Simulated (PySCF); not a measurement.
Fill in the blanks.

Species: Cu(py)F, C₅H₅CuFN (singlet state).
SMILES: `[F][Cu]<-[n]1ccccc1`

| property | level | value |
| --- | --- | --- |
| point group | PBE0-D3(BJ)/def2-SVP | ? |
| rotational constants A, B, C | PBE0-D3(BJ)/def2-SVP | ? |
| dipole moment | CAM-B3LYP/def2-SVPD | 10.21 D |
| HOMO energy | CAM-B3LYP/def2-SVPD | -7.76 eV |
| LUMO energy | CAM-B3LYP/def2-SVPD | ? |
| lowest singlet excitation | TDDFT CAM-B3LYP/def2-SVPD | 3.59 eV (345 nm, f = 0.002) |
| strongest line among the 15 lowest singlet transitions | TDDFT CAM-B3LYP/def2-SVPD | S3 at 4.28 eV (289 nm, f = 0.101) |
| lowest triplet excitation (Tamm–Dancoff) | TDA CAM-B3LYP/def2-SVPD | 3.49 eV |
| static isotropic polarisability | CAM-B3LYP/def2-SVPD | 84.0 au |
| electronic spatial extent ⟨r²⟩ about the centre of nuclear charge | CAM-B3LYP/def2-SVPD | 1535 bohr² |
| 13C chemical shifts (computed TMS as zero) by class | GIAO B3LYP/pcSseg-1 (pcSseg-2 on Cu) | ? |
| 1H chemical shifts (computed TMS as zero) by class | GIAO B3LYP/pcSseg-1 (pcSseg-2 on Cu) | ? |
| largest of the computed one-bond spin–spin couplings (means over like bonds) | PBE/pcJ-1 (pcSseg-1 on Cu), spin–dipole term left out for some pairs | 13C–1H +178.6 (×2), 13C–1H +161.0 (×2), 13C–1H +158.8, 13C–13C +54.4 (×2), 13C–13C +52.4 (×2), 15N–13C -3.7 (×2) Hz |

Gas-phase values; electronic properties from PySCF, density fitting. Isolated species at its PBE0-D3(BJ)/def2-SVP geometry, gas phase.

(1) The LUMO energy?

(2) The rotational constants A, B, C?

(3) The point group?

(4) Give the 1H chemical shifts (computed TMS as zero) by class.

(5) What are the 13C chemical shifts (computed TMS as zero) by class?

Answers

(1) -1.18 eV.

(2) 5.982, 0.752, 0.668 GHz.

(3) C2v.

(4) 8.69 (2 H), 7.75 (1 H), 7.32 (2 H) ppm.

(5) 156.7 (2 C), 144.2 (1 C), 131.5 (2 C) ppm.

The polarisability is 12.44 Å³ as a volume (1 au = 0.148185 Å³), or 1.05 au for each of the 80 electrons. The dipole equals about 34.1 × 10⁻³⁰ C·m (1 D = 3.33564 × 10⁻³⁰ C·m). The 15 singlets span 3.59 to 5.70 eV, and their oscillator strengths add up to 0.14. The principal polarisabilities are 54.2, 88.0 and 109.7 au; their mean is the isotropic value.

For the TDDFT job (CAM-B3LYP/def2-SVPD), hardware: an Intel Xeon at 2.70 GHz with one thread, shared host with 64 logical CPUs at a one-minute load of 58. Cost: 2.1 min (with the writing of density and orbital grids), 1.1 GiB resident at most.
